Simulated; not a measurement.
Isolated molecules relaxed with PBE0-D4/def2-TZVP; ΔE leaves out vibrations. CCSD(T)/CBS adds triple-zeta CCSD(T) − MP2 to the extrapolated MP2 energy (def2 sets, frozen cores). DFT in def2-TZVPP. Each species was taken in one conformer, which may not be the lowest. Close contacts that the SMILES don't draw, and that count in the energies: S···B 2.14 Å in `BCSBO`.

Reaction (ligand exchange at a B–S bond): `BCSBO` + `CC(=N)S` → `CC(=N)SBO` + `BCS`

```json
{"species": "`BCSBO`", "ωB97M-V energy (Eh)": "-564.86964"}
{"species": "`CC(=N)S`", "ωB97M-V energy (Eh)": "-532.13590"}
{"species": "`CC(=N)SBO`", "ωB97M-V energy (Eh)": "-632.89907"}
{"species": "`BCS`", "ωB97M-V energy (Eh)": "-464.09172"}
```

**Question.** Work out ΔE.

**Answer.** ΔE = (-632.89907) + (-464.09172) − (-564.86964) − (-532.13590) = 0.01475 Eh = +9.3 kcal/mol. CCSD(T)/CBS gives +9.2 kcal/mol.

Largest T1 diagnostic among the species: 0.014.

The D4 term adds +0.9 kcal/mol with B3LYP and +0.4 kcal/mol with PBE0; it sums over pairs of atoms, weighted by their polarisabilities, and B3LYP, whose exchange is more repulsive, gets the larger term. In def2-TZVPP, CCSD(T) changes the Hartree–Fock value by +8.6 kcal/mol (the triples alone add +1.6 kcal/mol) and MP2 changes it by +10.1 kcal/mol.

B3LYP here is the variant with VWN-RPA as its local correlation; programs differ in this.

Wall times of runs on species here (8 to 12 atoms): PBE0-D4/def2-TZVPP single point (4 runs), 1.2 to 3.8 s each; wB97M-V/def2-TZVPP single point (4 runs), 4.2 to 15 s each; PBE0-D4/def2-TZVP relaxation (4 runs), 8 to 80 s each; CCSD(T)/def2-TZVPP single point (4 runs), 23 s to 5.2 min each. They ran on 2 to 4 threads of various AMD EPYC and Arm Neoverse processors. The hosts were shared, so the times are rough. The program was a development build.
